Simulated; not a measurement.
A set of 12 reactions (substitution), with CCSD(T)/CBS values in kJ/mol:

| reaction | ΔE |
| --- | --- |
| `N#C[CH2][GeH2][F]` + HCl → `[F][GeH2][CH2]Cl` + `C#N` | 67.7 |
| `BC(C)[SiH3]` + `[NH2][W](=[O])(=[O])[OH]` → `C[O][W]([NH2])(=[O])=[O]` + `BC[SiH3]` | 36.7 |
| `CC(C)=CO` + H₂S → `C/C(S)=C/O` + CH₄ | -3.1 |
| `C[SiH2]C(N)O` + H–F → `C[SiH2]C(O)F` + NH₃ | 4.6 |
| `BC(C)[SiH3]` + H₂Se → `CC([SiH3])[SeH]` + BH₃ | 62.0 |
| `[SiH3]CC1=CB1` + `OCS` → `OCSC[SiH3]` + `B1C=C1` | 14.3 |
| `N=[CH][GaH][CH2]N` + `NCS` → `N=CNCS` + `N[CH2][GaH2]` | -52.5 |
| `C=C(N)CO` + `OBS` → `C=C(N)SBO` + CH₃OH | 5.1 |
| `COC(O)[SiH3]` + `BO` → `BOC(O)[SiH3]` + CH₃OH | 13.5 |
| `BC(C)[SiH3]` + CH₃OH → `BC([SiH3])OC` + CH₄ | 42.7 |
| `CC(C)(N)F` + `NC(N)=O` → `CNC(N)=O` + `CC(N)F` | 29.0 |
| `C/C=C/CCCC` + `CCCCC(=O)O` → `CCCCC(=O)OCCC` + `C/C=C/C` | 32.2 |

Program: an electronic-structure code. Geometries: PBE0-D4/def2-TZVP. ΔE: electronic, gas phase. CBS: MP2 limit from def2 TZ/QZ plus the TZ coupled-cluster correction, frozen cores. This one scheme is used for every species. Double bonds are as drawn, so ΔE can hold a change between cis and trans. Functionals use def2-TZVPP. B3LYP here is the variant with VWN-RPA as its local correlation; programs differ in this. def2 core potentials past Kr. For Ga, Ge, Se, W outer-core shells are correlated without core-valence functions, which leaves a few kJ/mol of doubt a bond. Scalar relativity is left out up to krypton. Each species was taken in one conformer, which may not be the lowest.

Task: Give the mean, mean absolute and largest difference (level minus CCSD(T)/CBS, kJ/mol) for: r2SCAN-D4, PBE0-D4, B3LYP-D4, ωB97X-V, ωB97M-V, PBE, PBE0, B3LYP, MP2/def2-TZVPP, SCS-MP2/def2-TZVPP, CCSD(T)/def2-TZVPP, HF/def2-QZVPP, SCS-MP2/def2-QZVPP, MP2/CBS(def2). (An estimate is asked.)

Result: the program gave:
```json
{"level": "r2SCAN-D4", "mean": "-2.8", "mean absolute": "7.3", "largest": "-17.4"}
{"level": "PBE0-D4", "mean": "-1.0", "mean absolute": "5.0", "largest": "-15.3"}
{"level": "B3LYP-D4", "mean": "-4.3", "mean absolute": "6.0", "largest": "-11.8"}
{"level": "ωB97X-V", "mean": "-2.2", "mean absolute": "4.9", "largest": "-12.0"}
{"level": "ωB97M-V", "mean": "-0.9", "mean absolute": "3.9", "largest": "-9.8"}
{"level": "PBE", "mean": "-2.7", "mean absolute": "7.1", "largest": "-17.2"}
{"level": "PBE0", "mean": "-0.5", "mean absolute": "5.9", "largest": "13.6"}
{"level": "B3LYP", "mean": "-3.3", "mean absolute": "7.5", "largest": "-17.3"}
{"level": "MP2/def2-TZVPP", "mean": "0.6", "mean absolute": "3.5", "largest": "-7.4"}
{"level": "SCS-MP2/def2-TZVPP", "mean": "-0.8", "mean absolute": "2.7", "largest": "-7.0"}
{"level": "CCSD(T)/def2-TZVPP", "mean": "0.0", "mean absolute": "2.2", "largest": "3.8"}
{"level": "HF/def2-QZVPP", "mean": "-1.3", "mean absolute": "10.7", "largest": "-21.5"}
{"level": "SCS-MP2/def2-QZVPP", "mean": "-0.6", "mean absolute": "2.2", "largest": "-6.8"}
{"level": "MP2/CBS(def2)", "mean": "0.6", "mean absolute": "4.3", "largest": "-7.4"}
```

The largest T1 diagnostic in the set is 0.022, for `[NH2][W](=[O])(=[O])[OH]` (customary mark 0.02).

CCSD(T)/CBS is a level of theory with its own doubt, and the functionals carry their triple-zeta basis error, so these figures describe this set and don't rank the functionals.

Wall times of runs on species here (2 to 26 atoms): PBE0-D4/def2-TZVPP single point (43 runs), 0.15 to 9.5 s each on 2 to 4 threads, plus one NVIDIA H100 GPU for 3 of the runs; B3LYP-D4/def2-TZVPP single point (43 runs), 0.25 to 14 s each on 2 to 4 threads, plus one NVIDIA H100 GPU for 3 of the runs; wB97X-V/def2-TZVPP single point (43 runs), 0.4 to 11 s each on 2 to 4 threads, plus one NVIDIA H100 GPU for 3 of the runs; wB97M-V/def2-TZVPP single point (43 runs), 0.55 to 16 s each on 2 to 4 threads, plus one NVIDIA H100 GPU for 3 of the runs; MP2/def2-QZVPP single point (32 runs), 4.2 to 35 s each on 2 to 4 threads, plus one NVIDIA H100 GPU for 3 of the runs; PBE0-D4/def2-TZVP vibrational analysis (33 runs), 1.2 s to 3.3 min each on 2 to 4 threads. They ran on various AMD EPYC, Arm Neoverse and Intel Xeon processors (where recorded). Some hosts and some GPUs were shared, so the times are rough. The program was a development build.
